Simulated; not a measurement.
Ionisation ladder of fermium, from Fm I to Fm XI. Each ion is in the ground configuration listed by NIST, and IE = E(next ion) - E(this ion). All-electron calculation, scalar-relativistic Kohn-Sham, PBE, spin-polarised, spherical densities, point nucleus; open shells are filled with parallel spins first (spin-orbit coupling, left out, can overturn this in heavy ions). Program: a radial shooting solver on a logarithmic mesh with Libxc functionals.

species,configuration,E (hartree),"IE, Delta-SCF (eV)",-e(HOMO) (eV),HOMO,<r> HOMO (bohr),"IE, NIST (eV)",kind,error (eV)
Fm I,[Rn] 5f12 7s2,-34733.6723,6.495,4.005,7s down,3.87,6.5,semi-emp.,-0.005
Fm II,[Rn] 5f12 7s1,-34733.4336,12.867,9.937,7s up,3.47,12.4,semi-emp.,+0.467
Fm III,[Rn] 5f12,-34732.9607,26.375,19.080,5f down,1.12,23.2,semi-emp.,+3.175
Fm IV,[Rn] 5f11,-34731.9915,41.926,33.855,5f down,1.07,39.3,semi-emp.,+2.626
Fm V,[Rn] 5f10,-34730.4507,58.815,50.116,5f down,1.03,55,theory,+3.815
Fm VI,[Rn] 5f9,-34728.2893,76.838,67.601,5f down,0.998,74,theory,+2.838
Fm VII,[Rn] 5f8,-34725.4656,95.856,86.143,5f down,0.971,93,theory,+2.856
Fm VIII,[Rn] 5f7,-34721.9429,121.27,110.88,5f up,0.937,120,theory,+1.3
Fm IX,[Rn] 5f6,-34717.4863,142.53,131.73,5f up,0.916,136,theory,+6.5
Fm X,[Rn] 5f5,-34712.2486,164.56,150.41,6p down,1.34,162,theory,+2.6
Fm XI,[Rn] 5f4,-34706.2010,157.07,169.35,6p down,1.31,185,theory,-27.9

Reference values: NIST Atomic Spectra Database (exp. = measured, semi-emp. = semi-empirical, theory = theoretical value adopted there). The ionisation energy per charge of the ion left behind rises most, in proportion, at Fm III ([Rn] 5f12), from 6.433 to 8.792 eV. Against the entries that are not theoretical the mean signed error is +6.0 % and the largest +13.7 %. Open shells are spherical and high-spin; term and fine-structure splittings are not resolved. Spin-orbit splitting is averaged out at the scalar-relativistic level. Where the value falls from one ion to the next, the NIST configurations are not the lowest of this model.

Cost: 12 timed runs behind this needed 0.33 to 3.1 s of wall time each (median 0.36 s), on one thread (processor not recorded).
